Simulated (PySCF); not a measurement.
**Computed structure and properties of [Nd(CN)4]−**

System: [Nd(CN)4]− (singlet in the valence; each metal's 4f electrons, 3 of them, lie in its core potential, out of spins and levels); start: template (Td). Method: PySCF 2.14.0, RKS PBE0, Nd lcecp-1-SVP with ECP49, C def2-SVP, N def2-SVP; non-relativistic Hamiltonian with scalar-relativistic core potentials where named; density fitting; no spin-orbit coupling.

Input of the relaxation:

```python
mol = gto.M(atom='''
Nd     0.00000    -0.00000     0.00000
C      1.44940     1.44940     1.44940
N      2.12490     2.12490     2.12490
C     -1.44940    -1.44940     1.44940
N     -2.12490    -2.12490     2.12490
C      1.44940    -1.44940    -1.44940
N      2.12490    -2.12490    -2.12490
C     -1.44940     1.44940    -1.44940
N     -2.12490     2.12490    -2.12490''',
    basis={'Nd': 'lcecp-1-SVP', 'C': 'def2-SVP', 'N': 'def2-SVP'},
    ecp={'Nd': 'lcecp-1-SVP'},
    charge=-1, spin=0)
mf = dft.RKS(mol, xc='PBE0')
mf.grids.atom_grid = (50, 194)  # f atoms: unpruned, at least (60, 302)
mf = mf.density_fit()  # fitting sets: Nd AutoAux, C def2-universal-JKFIT, N def2-universal-JKFIT
mf.conv_tol = 1e-08; mf.max_cycle = 55
mf.kernel(dm0)  # dm0: converged density of the start geometry
# quasi-Newton relaxation in Cartesian coordinates to a largest gradient under 0.00045 Eh/bohr, steps kept in the point group
```

Run from Python with OMP_NUM_THREADS=4; the lines above give its settings. Where DIIS fails, smearing, a level shift and second-order steps follow.
It took 40 s on 4 threads of Intel(R) Xeon(R) Processor @ 2.50GHz (Skylake/Cascade Lake) (shared host), from the converged density of the start.

Course of the relaxation:

| step | energy above end (eV) | largest force component within the symmetry (eV/Å) |
| --- | --- | --- |
| 0 | 0.0189 | 0.188 |
| 1 | 0.0078 | 0.248 |
| 2 | 0.0000 | 0.001 |

Relaxed geometry (Td):

```xyz
9

Nd    0.0000    0.0000    0.0000
C     1.4311    1.4311    1.4311
N     2.1051    2.1051    2.1051
C    -1.4311   -1.4311    1.4311
N    -2.1051   -2.1051    2.1051
C     1.4311   -1.4311   -1.4311
N     2.1051   -2.1051   -2.1051
C    -1.4311    1.4311   -1.4311
N    -2.1051    2.1051   -2.1051
```

| contact | Å |
| --- | --- |
| Nd1–C2 (CN) | 2.479 |
| Nd1–C4 (CN) | 2.479 |
| Nd1–C6 (CN) | 2.479 |
| Nd1–C8 (CN) | 2.479 |

On the finer grid (75, 302):

| Quantity | Value |
| --- | --- |
| HOMO | -5.94 eV |
| LUMO | 0.98 eV |
| Dipole about the centre of mass | 0.00 D |
| Set of Mulliken populations of Nd1 outside the core potential | s 2.24, p 6.22, d 1.18, f 0.04 |
| D3(BJ) dispersion energy (not in the energies) | -0.224 eV |

| atom | Mulliken (e) | Löwdin (e) | spin (e) |
| --- | --- | --- | --- |
| Nd1 | 1.32 | 0.47 | 0.00 |
| C2 | -0.40 | -0.26 | 0.00 |
| N3 | -0.18 | -0.11 | 0.00 |
| C4 | -0.40 | -0.26 | 0.00 |
| N5 | -0.18 | -0.11 | 0.00 |
| C6 | -0.40 | -0.26 | 0.00 |
| N7 | -0.18 | -0.11 | 0.00 |
| C8 | -0.40 | -0.26 | 0.00 |
| N9 | -0.18 | -0.11 | 0.00 |

The 4f levels lie in the core potential and are missing. Their spin isn't counted.

On the grid (50, 194), as all that follows. Harmonic modes: a minimum within the noise of the softest modes; lowest 48 cm⁻¹ (negative: unstable), highest 2277 cm⁻¹, zero-point energy 0.752 eV.

Taking off one CN (charge -1, singlet; the rest: singlet) in vacuum, both parts rigid, costs 4.65 eV; the small basis without counterpoise inflates it.

Rigid scan of CN along the line from its metal, all other atoms held (where the atom bridges, its other bond changes as well):

distance to C2 (Å), energy (eV) and a bar:
```
     2.18      0.524 #######
     2.28      0.206 ###
     2.38      0.046 #
     2.48      0.000 
     2.58      0.036 
     2.68      0.127 ##
     2.88      0.412 #####
     3.18      0.936 ############
     3.58      1.610 #####################
     4.08      2.293 ##############################
```

One start shape was tried, so this needn't be the lowest isomer.

An lcecp potential fixes the number of 4f electrons, so in runs with it no electron can move into or out of that shell.
